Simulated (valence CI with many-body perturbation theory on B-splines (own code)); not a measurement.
## Db²⁴⁺ in brief

Method: configuration interaction combined with many-body perturbation theory (CI+MBPT): three valence electrons over a frozen Dirac-Fock core [Xe] 4f14 5d10, radial functions for each j: 8 s, 8 p, 9 d, 9 f, 6 g, 3 h, 2 i, with the one-electron correlation potential Σ1, the two-electron term Σ2, the three-electron term Σ3, Breit, model QED; selected CI, second order for the rest (own B-spline code, finite nucleus).

No measured spectrum was set against this ion. As an estimate, terms of the open shell hold to a few per cent of their energy, and close levels can change places; configurations with another count of f electrons can be misplaced by thousands of cm⁻¹. Core correlation moves these levels by up to 13000 cm⁻¹, and in measured spectra 5 to 20 % of such shifts remained as error; rates that hang on mixing are uncertain with them. The start configuration was taken from a lighter ion of the sequence.

Levels are named by their leading jj configuration (3d3/2^4 stands for four electrons in 3d with j = 3/2), which in mixed levels can hold well under half, so a name can repeat and another be missing.

Rates and lifetimes use the calculated energies. Strong lines usually hold to 10 to 20 %, long lifetimes can be off by a factor of two.

Q: What is the ground level?

A: (5f5/2 6s^2) J=5/2, composition 99 % 5f 6s2 2F°, g = 0.854.

Q: Where does the other parity begin?

A: At (5f5/2^2 6s) J=7/2, 3.850 eV.

Q: How well does LS coupling describe the low levels?

A: Among the lowest 20 levels the leading LS term, summed over configurations, holds 64 % on average. For single configurations the figures are 64 % in LS and 93 % in jj coupling. Terms mix most in the J = 3/2 level at 13.832 eV, where the leading one holds 33 %.

Q: Name the longest-lived excited levels whose lifetime is computed, and their main decay.

A: (5f5/2^2 6s) J=1/2 at 10.349 eV lives 225 ms, mostly by M1 to (5f5/2^2 6s) J=3/2; (5f5/2^2 6s) J=9/2 at 4.843 eV lives 76.9 ms, mostly by M1 to (5f5/2^2 6s) J=7/2.

Q: What is the ionisation energy?

A: 576.63 eV.

Time and hardware: the run behind this took 2.9 min of wall time on one thread of Arm Neoverse V1. The host was shared with other jobs.
